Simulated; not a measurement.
# Nudged elastic band run: H₉PW

Input:

```yaml
crystal:
  periodic: [false, false, false]
  atoms:
    - { symbol: W, position_ang: [0.386695, -0.329983, 0.117929] }
    - { symbol: H, position_ang: [0.245618, -0.262348, 1.813033] }
    - { symbol: H, position_ang: [1.678257, 0.410689, -0.697652] }
    - { symbol: H, position_ang: [-0.072809, 0.963017, -0.81767] }
    - { symbol: H, position_ang: [-0.908394, 0.576775, 0.632203] }
    - { symbol: H, position_ang: [0.078919, -1.911273, -0.47815] }
    - { symbol: H, position_ang: [-1.037419, -0.443158, -0.723921] }
    - { symbol: P, position_ang: [1.798325, 2.214638, 1.625191] }
    - { symbol: H, position_ang: [2.433462, 0.947558, 1.807538] }
    - { symbol: H, position_ang: [2.502158, 2.510566, 0.421781] }
    - { symbol: H, position_ang: [0.602289, 1.713321, 0.958717] }
basis:
  gaussian: { orbitals: def2-SVP }
hamiltonian:
  xc: pbe0
  dispersion: d4
neb:
  order_check: false
  images: 9
  f_tol: 0.03
  max_iterations: 57
  final_atoms:
    - { symbol: W, position_ang: [0.36999534, 0.13753477, -0.75428874] }
    - { symbol: H, position_ang: [-0.28597232, 0.31946101, 3.75911131] }
    - { symbol: H, position_ang: [1.5880815, -0.65654862, 0.0706869] }
    - { symbol: H, position_ang: [-0.20784728, 1.63850935, -0.29797862] }
    - { symbol: H, position_ang: [-1.10983649, 0.18567208, 0.03563115] }
    - { symbol: H, position_ang: [-0.07952726, -1.13149861, 0.24751635] }
    - { symbol: H, position_ang: [0.39988572, -0.11760583, -2.48648417] }
    - { symbol: P, position_ang: [1.84431749, 1.47757956, 0.40224526] }
    - { symbol: H, position_ang: [3.22831451, 1.15755671, 0.42296817] }
    - { symbol: H, position_ang: [1.88646488, 2.87435802, 0.14638776] }
    - { symbol: H, position_ang: [0.07322492, 0.50478357, 3.11320363] }
  initial_path:
    images:
      - { positions_ang: [[0.386695, -0.329983, 0.117929], [0.245618, -0.262348, 1.813033], [1.678257, 0.410689, -0.697652], [-0.072809, 0.963017, -0.81767], [-0.908394, 0.576775, 0.632203], [0.078919, -1.911273, -0.47815], [-1.037419, -0.443158, -0.723921], [1.798325, 2.214638, 1.625191], [2.433462, 0.947558, 1.807538], [2.502158, 2.510566, 0.421781], [0.602289, 1.713321, 0.958717]] }
      - { positions_ang: [[0.30881952, -0.26665227, 0.09906204], [0.21684363, -0.22042116, 1.86854304], [1.68547519, 0.33657574, -0.57054865], [-0.06913232, 1.11151928, -0.64234409], [-1.07065776, 0.44806372, 0.52762713], [0.07294735, -1.87545582, -0.38487422], [-0.84782599, -0.35064722, -0.91791758], [1.79507321, 2.15185963, 1.4671837], [2.51960103, 1.01444757, 1.74906667], [2.45658243, 2.52861633, 0.27782369], [0.6393747, 1.51189619, 1.18537726]] }
      - { positions_ang: [[0.23094404, -0.20332154, 0.08019509], [0.18806926, -0.17849432, 1.92405309], [1.69269339, 0.26246248, -0.44344529], [-0.06545564, 1.26002156, -0.46701818], [-1.23292152, 0.31935245, 0.42305126], [0.06697571, -1.83963863, -0.29159845], [-0.65823299, -0.25813643, -1.11191416], [1.79182142, 2.08908126, 1.30917639], [2.60574006, 1.08133714, 1.69059533], [2.41100687, 2.54666666, 0.13386639], [0.67646041, 1.31047137, 1.41203752]] }
      - { positions_ang: [[0.15306855, -0.1399908, 0.06132813], [0.15929488, -0.13656748, 1.97956313], [1.69991158, 0.18834923, -0.31634194], [-0.06177896, 1.40852384, -0.29169227], [-1.39518528, 0.19064117, 0.3184754], [0.06100406, -1.80382145, -0.19832267], [-0.46863998, -0.16562565, -1.30591074], [1.78856964, 2.02630289, 1.15116909], [2.69187908, 1.14822671, 1.632124], [2.3654313, 2.56471698, -0.01009092], [0.71354611, 1.10904656, 1.63869778]] }
      - { positions_ang: [[0.07519307, -0.07666007, 0.04246117], [0.13052051, -0.09464064, 2.03507318], [1.70712978, 0.11423597, -0.18923858], [-0.05810227, 1.55702612, -0.11636636], [-1.55744904, 0.06192989, 0.21389953], [0.05503242, -1.76800426, -0.10504689], [-0.27904697, -0.07311487, -1.49990731], [1.78531785, 1.96352452, 0.99316178], [2.77801811, 1.21511628, 1.57365267], [2.31985573, 2.58276731, -0.15404822], [0.75063181, 0.90762175, 1.86535804]] }
      - { positions_ang: [[-0.00268241, -0.01332934, 0.02359422], [0.10174614, -0.0527138, 2.09058322], [1.71434797, 0.04012271, -0.06213523], [-0.05442559, 1.7055284, 0.05895955], [-1.7197128, -0.06678138, 0.10932366], [0.04906077, -1.73218708, -0.01177111], [-0.08945396, 0.01939592, -1.69390389], [1.78206606, 1.90074615, 0.83515448], [2.86415714, 1.28200586, 1.51518134], [2.27428016, 2.60081764, -0.29800553], [0.78771752, 0.70619693, 2.0920183]] }
      - { positions_ang: [[0.07185314, 0.01684348, -0.13198237], [0.02420245, 0.02172116, 2.42428884], [1.68909468, -0.09921156, -0.0355708], [-0.08510993, 1.69212459, -0.01242808], [-1.59773753, -0.01629069, 0.09458516], [0.02334316, -1.61204939, 0.04008638], [0.00841397, -0.00800443, -1.85241995], [1.79451635, 1.81611283, 0.74857263], [2.93698861, 1.25711603, 1.2967387], [2.19671711, 2.65552571, -0.20912687], [0.644819, 0.66591426, 2.29625537]] }
      - { positions_ang: [[0.14638869, 0.04701631, -0.28755896], [-0.05334124, 0.09615612, 2.75799446], [1.66384138, -0.23854582, -0.00900638], [-0.11579427, 1.67872078, -0.08381572], [-1.47576227, 0.0342, 0.07984666], [-0.00237444, -1.49191169, 0.09194387], [0.10628191, -0.03540478, -2.010936], [1.80696663, 1.73147951, 0.66199079], [3.00982009, 1.2322262, 1.07829607], [2.11915405, 2.71023379, -0.12024821], [0.50192048, 0.62563159, 2.50049243]] }
      - { positions_ang: [[0.22092424, 0.07718913, -0.44313555], [-0.13088494, 0.17059108, 3.09170008], [1.63858809, -0.37788009, 0.01755805], [-0.14647861, 1.66531697, -0.15520335], [-1.35378701, 0.0846907, 0.06510815], [-0.02809205, -1.371774, 0.14380136], [0.20414985, -0.06280513, -2.16945206], [1.81941692, 1.64684619, 0.57540895], [3.08265156, 1.20733637, 0.85985344], [2.04159099, 2.76494187, -0.03136956], [0.35902196, 0.58534892, 2.7047295]] }
      - { positions_ang: [[0.29545979, 0.10736195, -0.59871215], [-0.20842863, 0.24502605, 3.42540569], [1.61333479, -0.51721436, 0.04412247], [-0.17716294, 1.65191316, -0.22659099], [-1.23181175, 0.13518139, 0.05036965], [-0.05380965, -1.2516363, 0.19565885], [0.30201779, -0.09020548, -2.32796811], [1.8318672, 1.56221287, 0.48882711], [3.15548303, 1.18244654, 0.6414108], [1.96402794, 2.81964994, 0.0575091], [0.21612344, 0.54506624, 2.90896656]] }
      - { positions_ang: [[0.36999534, 0.13753477, -0.75428874], [-0.28597232, 0.31946101, 3.75911131], [1.5880815, -0.65654862, 0.0706869], [-0.20784728, 1.63850935, -0.29797862], [-1.10983649, 0.18567208, 0.03563115], [-0.07952726, -1.13149861, 0.24751635], [0.39988572, -0.11760583, -2.48648417], [1.84431749, 1.47757956, 0.40224526], [3.22831451, 1.15755671, 0.42296817], [1.88646488, 2.87435802, 0.14638776], [0.07322492, 0.50478357, 3.11320363]] }
```

Command:

```bash
$ dft run input.yaml --threads 2 --pin off --max-ram 3072MiB --backend cpu --events-out ev --progress --plain --runs-dir out
```

Output, in part (warnings, iteration lines):

```
NEB end point (image 0): max|allowed force component| = 1.930e-2 eV/Å (the criterion of neb.relax_end_points is 1.000e-2)
NEB end point (image 10): max|allowed force component| = 1.097e-2 eV/Å (the criterion of neb.relax_end_points is 1.000e-2)
NEB iter   1: max|band force component| = 1.062e1 eV/Å  barrier→ = 5.8755 eV  barrier← = 6.0445 eV  Δτ_max = 0.2000 Å  (412 SCF iters)
NEB iter   2: max|band force component| = 4.729e0 eV/Å  barrier→ = 3.6029 eV  barrier← = 3.7719 eV  Δτ_max = 0.2000 Å  (362 SCF iters)
NEB iter   3: max|band force component| = 1.753e0 eV/Å  barrier→ = 2.4970 eV  barrier← = 2.6660 eV  Δτ_max = 0.2000 Å  (333 SCF iters)
NEB iter   4: max|band force component| = 1.784e0 eV/Å  barrier→ = 2.0467 eV  barrier← = 2.2157 eV  Δτ_max = 0.1020 Å  (328 SCF iters)
NEB iter   5: max|band force component| = 1.323e0 eV/Å  barrier→ = 1.6878 eV  barrier← = 1.8568 eV  Δτ_max = 0.1011 Å  (294 SCF iters)
NEB iter   6: max|band force component| = 1.158e0 eV/Å  barrier→ = 1.4503 eV  barrier← = 1.6193 eV  Δτ_max = 0.1008 Å  (291 SCF iters)
NEB iter   7: max|band force component| = 1.119e0 eV/Å  barrier→ = 1.2357 eV  barrier← = 1.4047 eV  Δτ_max = 0.2000 Å  (296 SCF iters)
NEB iter   8: max|band force component| = 1.597e0 eV/Å  barrier→ = 1.0095 eV  barrier← = 1.1786 eV  Δτ_max = 0.0995 Å  (309 SCF iters)
NEB iter   9: max|band force component| = 1.358e0 eV/Å  barrier→ = 1.0746 eV  barrier← = 1.2436 eV  Δτ_max = 0.1029 Å  (287 SCF iters)
NEB iter  10: max|band force component| = 1.066e0 eV/Å  barrier→ = 1.1623 eV  barrier← = 1.3313 eV  Δτ_max = 0.1022 Å  (296 SCF iters)
NEB iter  11: max|band force component| = 9.007e-1 eV/Å  barrier→ = 1.2481 eV  barrier← = 1.4171 eV  Δτ_max = 0.2000 Å  (298 SCF iters)
NEB iter  12: max|band force component| = 1.599e0 eV/Å  barrier→ = 1.1704 eV  barrier← = 1.3395 eV  Δτ_max = 0.1015 Å  (320 SCF iters)
NEB iter  13: max|band force component| = 1.694e0 eV/Å  barrier→ = 1.1458 eV  barrier← = 1.3148 eV  Δτ_max = 0.0503 Å  (290 SCF iters)
NEB iter  14: max|band force component| = 1.228e0 eV/Å  barrier→ = 1.1098 eV  barrier← = 1.2788 eV  Δτ_max = 0.0504 Å  (286 SCF iters)
NEB iter  15: max|band force component| = 8.594e-1 eV/Å  barrier→ = 1.0716 eV  barrier← = 1.2406 eV  Δτ_max = 0.0506 Å  (291 SCF iters)
NEB iter  16: max|band force component| = 1.023e0 eV/Å  barrier→ = 1.0603 eV  barrier← = 1.2293 eV  Δτ_max = 0.0251 Å  (288 SCF iters)
NEB iter  17: max|band force component| = 9.662e-1 eV/Å  barrier→ = 1.0441 eV  barrier← = 1.2131 eV  Δτ_max = 0.0504 Å  (290 SCF iters)
NEB iter  18: max|band force component| = 1.010e0 eV/Å  barrier→ = 1.0392 eV  barrier← = 1.2082 eV  Δτ_max = 0.1016 Å  (286 SCF iters)
NEB iter  19: max|band force component| = 1.251e0 eV/Å  barrier→ = 1.0025 eV  barrier← = 1.1715 eV  Δτ_max = 0.0506 Å  (286 SCF iters)
NEB iter  20: max|band force component| = 1.002e0 eV/Å  barrier→ = 0.9779 eV  barrier← = 1.1469 eV  Δτ_max = 0.0506 Å  (292 SCF iters)
NEB iter  21: max|band force component| = 9.608e-1 eV/Å  barrier→ = 0.9573 eV  barrier← = 1.1263 eV  Δτ_max = 0.1027 Å  (285 SCF iters)
NEB iter  22: max|band force component| = 8.044e-1 eV/Å  barrier→ = 0.9594 eV  barrier← = 1.1284 eV  Δτ_max = 0.1036 Å  (285 SCF iters)
NEB iter  23: max|band force component| = 6.138e-1 eV/Å  barrier→ = 0.9191 eV  barrier← = 1.0881 eV  Δτ_max = 0.1026 Å  (285 SCF iters)
NEB iter  24: max|band force component| = 6.324e-1 eV/Å  barrier→ = 0.7991 eV  barrier← = 0.9682 eV  Δτ_max = 0.0507 Å  (285 SCF iters)
NEB iter  25: max|band force component| = 4.209e-1 eV/Å  barrier→ = 0.7102 eV  barrier← = 0.8792 eV  CI = image 7  Δτ_max = 0.0505 Å  (279 SCF iters)
NEB iter  26: max|band force component| = 4.074e-1 eV/Å  barrier→ = 0.6781 eV  barrier← = 0.8471 eV  CI = image 7  Δτ_max = 0.0507 Å  (282 SCF iters)
NEB iter  27: max|band force component| = 4.392e-1 eV/Å  barrier→ = 0.6343 eV  barrier← = 0.8033 eV  CI = image 7  Δτ_max = 0.0502 Å  (283 SCF iters)
NEB iter  28: max|band force component| = 4.407e-1 eV/Å  barrier→ = 0.5601 eV  barrier← = 0.7292 eV  CI = image 7  Δτ_max = 0.0506 Å  (286 SCF iters)
NEB iter  29: max|band force component| = 4.116e-1 eV/Å  barrier→ = 0.4793 eV  barrier← = 0.6483 eV  CI = image 7  Δτ_max = 0.0504 Å  (282 SCF iters)
NEB iter  30: max|band force component| = 3.967e-1 eV/Å  barrier→ = 0.4086 eV  barrier← = 0.5776 eV  CI = image 7  Δτ_max = 0.0503 Å  (280 SCF iters)
NEB iter  31: max|band force component| = 6.996e-1 eV/Å  barrier→ = 0.3687 eV  barrier← = 0.5377 eV  CI = image 8  Δτ_max = 0.0251 Å  (277 SCF iters)
NEB iter  32: max|band force component| = 7.821e-1 eV/Å  barrier→ = 0.3550 eV  barrier← = 0.5240 eV  CI = image 8  Δτ_max = 0.0126 Å  (280 SCF iters)
NEB iter  33: max|band force component| = 5.581e-1 eV/Å  barrier→ = 0.3486 eV  barrier← = 0.5176 eV  CI = image 8  Δτ_max = 0.0126 Å  (283 SCF iters)
NEB iter  34: max|band force component| = 2.714e-1 eV/Å  barrier→ = 0.3417 eV  barrier← = 0.5107 eV  CI = image 8  Δτ_max = 0.0251 Å  (286 SCF iters)
NEB iter  35: max|band force component| = 7.764e-1 eV/Å  barrier→ = 0.3292 eV  barrier← = 0.4982 eV  CI = image 8  Δτ_max = 0.0125 Å  (278 SCF iters)
NEB iter  36: max|band force component| = 3.204e-1 eV/Å  barrier→ = 0.3232 eV  barrier← = 0.4922 eV  CI = image 8  Δτ_max = 0.0125 Å  (279 SCF iters)
NEB iter  37: max|band force component| = 3.330e-1 eV/Å  barrier→ = 0.3175 eV  barrier← = 0.4865 eV  CI = image 8  Δτ_max = 0.0125 Å  (275 SCF iters)
NEB iter  38: max|band force component| = 3.475e-1 eV/Å  barrier→ = 0.3116 eV  barrier← = 0.4806 eV  CI = image 8  Δτ_max = 0.0125 Å  (281 SCF iters)
NEB iter  39: max|band force component| = 3.645e-1 eV/Å  barrier→ = 0.3061 eV  barrier← = 0.4751 eV  CI = image 8  Δτ_max = 0.0253 Å  (281 SCF iters)
NEB iter  40: max|band force component| = 4.032e-1 eV/Å  barrier→ = 0.2954 eV  barrier← = 0.4644 eV  CI = image 8  Δτ_max = 0.0253 Å  (279 SCF iters)
NEB iter  41: max|band force component| = 4.211e-1 eV/Å  barrier→ = 0.2855 eV  barrier← = 0.4545 eV  CI = image 8  Δτ_max = 0.0509 Å  (282 SCF iters)
NEB iter  42: max|band force component| = 6.167e-1 eV/Å  barrier→ = 0.2673 eV  barrier← = 0.4363 eV  CI = image 8  Δτ_max = 0.0253 Å  (281 SCF iters)
NEB iter  43: max|band force component| = 8.574e-1 eV/Å  barrier→ = 0.2621 eV  barrier← = 0.4311 eV  CI = image 2  Δτ_max = 0.0251 Å  (292 SCF iters)
NEB iter  44: max|band force component| = 7.475e-1 eV/Å  barrier→ = 0.2655 eV  barrier← = 0.4345 eV  CI = image 2  Δτ_max = 0.0509 Å  (292 SCF iters)
NEB iter  45: max|band force component| = 4.587e-1 eV/Å  barrier→ = 0.2833 eV  barrier← = 0.4523 eV  CI = image 8  Δτ_max = 0.0510 Å  (285 SCF iters)
NEB iter  46: max|band force component| = 5.866e-1 eV/Å  barrier→ = 0.2972 eV  barrier← = 0.4662 eV  CI = image 2  Δτ_max = 0.0252 Å  (275 SCF iters)
NEB iter  47: max|band force component| = 4.577e-1 eV/Å  barrier→ = 0.2909 eV  barrier← = 0.4599 eV  CI = image 2  Δτ_max = 0.0253 Å  (286 SCF iters)
NEB iter  48: max|band force component| = 7.892e-1 eV/Å  barrier→ = 0.2841 eV  barrier← = 0.4531 eV  CI = image 2  Δτ_max = 0.0125 Å  (287 SCF iters)
NEB iter  49: max|band force component| = 3.527e-1 eV/Å  barrier→ = 0.2821 eV  barrier← = 0.4511 eV  CI = image 8  Δτ_max = 0.0252 Å  (277 SCF iters)
NEB iter  50: max|band force component| = 3.057e-1 eV/Å  barrier→ = 0.2872 eV  barrier← = 0.4562 eV  CI = image 8  Δτ_max = 0.0507 Å  (281 SCF iters)
NEB iter  51: max|band force component| = 4.836e-1 eV/Å  barrier→ = 0.3037 eV  barrier← = 0.4727 eV  CI = image 8  Δτ_max = 0.0252 Å  (278 SCF iters)
NEB iter  52: max|band force component| = 3.084e-1 eV/Å  barrier→ = 0.3138 eV  barrier← = 0.4828 eV  CI = image 8  Δτ_max = 0.0505 Å  (286 SCF iters)
NEB iter  53: max|band force component| = 3.527e-1 eV/Å  barrier→ = 0.3110 eV  barrier← = 0.4800 eV  CI = image 8  Δτ_max = 0.0251 Å  (280 SCF iters)
NEB iter  54: max|band force component| = 3.537e-1 eV/Å  barrier→ = 0.3117 eV  barrier← = 0.4808 eV  CI = image 8  Δτ_max = 0.0251 Å  (286 SCF iters)
NEB iter  55: max|band force component| = 3.578e-1 eV/Å  barrier→ = 0.3207 eV  barrier← = 0.4897 eV  CI = image 8  Δτ_max = 0.0502 Å  (286 SCF iters)
NEB iter  56: max|band force component| = 3.229e-1 eV/Å  barrier→ = 0.3450 eV  barrier← = 0.5140 eV  CI = image 8  Δτ_max = 0.0503 Å  (287 SCF iters)
NEB iter  57: max|band force component| = 3.422e-1 eV/Å  barrier→ = 0.3694 eV  barrier← = 0.5384 eV  CI = image 8  Δτ_max = 0.0509 Å  (287 SCF iters)
Error: NEB band did not converge after 57 iterations: max|band force component| = 3.42e-1 eV/Å (threshold 3.0e-2); raise `neb.max_iterations` in a new run, which can start from the last band evaluated (`neb.initial_path`, with `crystal.atoms` and `neb.final_atoms` set to its first and last images), …
```

It did not converge within its limit. The band didn't meet its force threshold, so its energies are provisional: the largest band force was still 0.34 eV/Å, and over the last iterations the top moved between 0.32 and 0.37 eV. Neighbouring images lie up to 3.1 Å apart, so the band is torn or far too coarse. Inner images lie below an end point, which means an intermediate or an end that isn't the lowest structure nearby. The orbitals stay closed-shell, which can raise the energy where a bond breaks towards radicals; this wasn't checked here.

Final band (atoms are numbered from 1 in the order of the input):

```json
{"image": "0", "path coordinate (Å)": "0.00", "energy (kcal/mol)": "0.0", "W1–H2 (Å)": "1.70", "P8–H11 (Å)": "1.46", "W1–P8 (Å)": "3.28"}
{"image": "1", "path coordinate (Å)": "3.04", "energy (kcal/mol)": "3.3", "W1–H2 (Å)": "1.70", "P8–H11 (Å)": "1.43", "W1–P8 (Å)": "3.95"}
{"image": "2", "path coordinate (Å)": "6.08", "energy (kcal/mol)": "4.0", "W1–H2 (Å)": "1.82", "P8–H11 (Å)": "2.12", "W1–P8 (Å)": "2.62"}
{"image": "3", "path coordinate (Å)": "9.16", "energy (kcal/mol)": "-9.7", "W1–H2 (Å)": "1.97", "P8–H11 (Å)": "2.56", "W1–P8 (Å)": "2.43"}
{"image": "4", "path coordinate (Å)": "12.24", "energy (kcal/mol)": "-12.2", "W1–H2 (Å)": "1.88", "P8–H11 (Å)": "4.09", "W1–P8 (Å)": "2.40"}
{"image": "5", "path coordinate (Å)": "15.33", "energy (kcal/mol)": "-17.6", "W1–H2 (Å)": "1.96", "P8–H11 (Å)": "3.35", "W1–P8 (Å)": "2.28"}
{"image": "6", "path coordinate (Å)": "18.42", "energy (kcal/mol)": "-6.4", "W1–H2 (Å)": "1.95", "P8–H11 (Å)": "2.60", "W1–P8 (Å)": "2.46"}
{"image": "7", "path coordinate (Å)": "21.49", "energy (kcal/mol)": "-5.1", "W1–H2 (Å)": "2.11", "P8–H11 (Å)": "2.61", "W1–P8 (Å)": "2.44"}
{"image": "8", "path coordinate (Å)": "24.55", "energy (kcal/mol)": "8.5", "W1–H2 (Å)": "1.87", "P8–H11 (Å)": "2.57", "W1–P8 (Å)": "2.57"}
{"image": "9", "path coordinate (Å)": "27.40", "energy (kcal/mol)": "-1.0", "W1–H2 (Å)": "2.26", "P8–H11 (Å)": "2.93", "W1–P8 (Å)": "2.45"}
{"image": "10", "path coordinate (Å)": "30.28", "energy (kcal/mol)": "-3.9", "W1–H2 (Å)": "4.56", "P8–H11 (Å)": "3.38", "W1–P8 (Å)": "2.30"}
```

Run time: 17 min on 2 threads of AMD EPYC 7R43 64-Core Processor (Zen 3) (shared host), peak memory 0.23 GiB.
